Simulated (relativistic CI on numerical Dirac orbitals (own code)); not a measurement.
## Energy levels of No LXVIII

Calculated at this level of theory: Dirac-Coulomb-Breit CI, separate exchange-only KLI orbitals for each configuration, QED by a radiative potential, unscaled Slater integrals (own radial code, finite nucleus).

Configurations in the expansion (outside the closed core [Ar] 3d10): 4s2 4p5, 4s2 4p4 4d, 4s 4p6, 4s2 4p4 4f, 4s 4p5 4d, 4s 4p5 4f, 4s2 4p3 4d 4f, 4s 4p4 4d2, 4p6 4d, 4p6 4f, 4s 4p4 4f2, 4p5 4d2, 4p4 4d3, 4p4 4d2 4f. Double excitations out of closed p, d and f shells are left out; levels of such configurations are missing from the list, as are those of other unlisted configurations, and high levels can miss mixing partners.

The lowest level is 4s2 4p5 2P°_3/2, with 100 % of that term; Hund's rules for 4s2 4p5 give 2P° with J = 3/2, in agreement.

```csv
No.,Configuration,Term,J,E (Ry),%,Next component (%),Lifetime (s)
1,4s2 4p5,2P°,3/2,0.0000,100,,
2,4s2 4p4 4d,4D,3/2,18.4499,33,33 2D,9.72e-11
3,4s2 4p4 4d,4D,5/2,18.8646,34,26 2F,3.81e-11
4,4s2 4p4 4d,4P,1/2,18.8931,52,25 2P,9.53e-12
5,4s2 4p4 4d,2F,7/2,19.0140,37,29 2G,7.42e-03
6,4s2 4p4 4d,2D,3/2,20.1098,66,18 4F,6.94e-11
7,4s2 4p4 4d,2F,7/2,26.2236,49,41 4D,1.66e-07
8,4s2 4p4 4d,4F,9/2,26.3526,67,32 2G,1.76e-07
9,4s2 4p4 4d,2P,1/2,26.8727,61,21 2S,1.70e-12
10,4s2 4p4 4d,2D,5/2,27.9011,55,21 4P,9.18e-11
11,4s2 4p4 4d,2P,3/2,28.6016,43,33 2D,4.42e-13
12,4s2 4p4 4d,2D,5/2,29.0305,62,18 4D,3.21e-13
13,4s2 4p5,2P°,1/2,39.7292,99,,4.97e-10
14,4s2 4p4 4f,2F°,5/2,48.7179,43,39 4F°,9.10e-13
15,4s2 4p4 4f,4D°,3/2,48.9545,39,37 2D°,8.93e-13
16,4s2 4p4 4f,4F°,7/2,49.1364,35,28 2G°,8.37e-13
17,4s2 4p4 4f,4D°,1/2,49.2265,66,33 2P°,8.92e-13
18,4s2 4p4 4f,2G°,9/2,49.2639,38,31 2H°,7.62e-13
19,4s2 4p4 4f,2F°,5/2,50.3704,60,17 4G°,8.02e-13
20,4s2 4p4 4f,2G°,9/2,51.3280,49,40 4F°,1.34e-12
21,4s2 4p4 4f,4G°,11/2,51.4394,67,33 2H°,1.26e-12
22,4s2 4p4 4f,2D°,3/2,51.8244,50,30 2P°,1.53e-12
23,4s2 4p4 4f,2F°,7/2,52.0995,62,16 4F°,1.56e-12
24,4s2 4p4 4f,2D°,5/2,52.3861,48,30 2F°,1.54e-12
25,4s2 4p4 4f,2F°,7/2,52.9047,61,18 4D°,1.33e-12
26,4s 4p6,2S,1/2,53.7255,88,5 4s2 4p4 4d 2S,1.15e-13
27,4s2 4p4 4d,4D,1/2,57.6017,80,15 2P,3.91e-12
28,4s2 4p4 4d,4F,3/2,58.1941,35,31 4D,2.95e-11
29,4s2 4p4 4d,4F,5/2,58.5607,49,38 2F,2.89e-12
30,4s2 4p4 4d,2G,7/2,58.6710,59,25 2F,7.43e-10
31,4s2 4p4 4d,2D,5/2,60.5968,44,29 2F,5.49e-14
32,4s2 4p4 4d,2P,3/2,60.7265,38,31 2D,5.45e-14
33,4s2 4p4 4d,2P,1/2,60.8896,33,29 4P,3.41e-14
34,4s2 4p4 4d,4D,7/2,65.6039,46,37 4F,5.37e-10
35,4s2 4p4 4d,2P,3/2,66.0385,50,21 4P,5.92e-11
36,4s2 4p4 4d,2F,5/2,66.2948,46,18 4P,4.20e-10
37,4s2 4p4 4d,2G,9/2,66.3203,67,32 4F,4.39e-10
38,4s2 4p4 4d,2D,5/2,66.5983,51,32 4P,9.71e-11
39,4s2 4p3 4d 4f,4I,9/2,67.0666,28,28 2H,
40,4s2 4p4 4d,2F,7/2,67.0692,73,15 4F,5.25e-10
41,4s2 4p3 4d 4f,4H,7/2,67.2763,33,25 2G,
42,4s2 4p3 4d 4f,4G,5/2,67.8288,50,21 2F,
43,4s2 4p3 4d 4f,4D,1/2,67.8602,43,33 2P,
44,4s2 4p3 4d 4f,2D,3/2,67.8761,25,24 4F,
45,4s2 4p3 4d 4f,2F,5/2,67.9093,24,18 4F,
```

Energies count from the lowest computed level; ° marks odd parity; lifetimes are radiative, by E1, M1, E2, M2, E3 decay to levels of this space only; some are left blank where a channel outside the calculation adds to the decay or the decay crosses a small, uncertain gap.

The mean weight of the leading LS term, summed over parents, in these 45 levels is 52 %, and that of the leading jj configuration (from the same eigenvectors) 98 %, so jj coupling describes them better and the LS labels are nominal.

At this charge energies of transitions that change n are usually good to better than 1 %, and those within a shell (Δn = 0) to a few per cent.

LS names give the leading component of a level, which can be under half, so a name can repeat, a term be missing and a line seem to break the LS rules.

Run time: the run behind this needed 1.7 s of wall time on one thread of Arm Neoverse V1. The host was shared with other jobs.
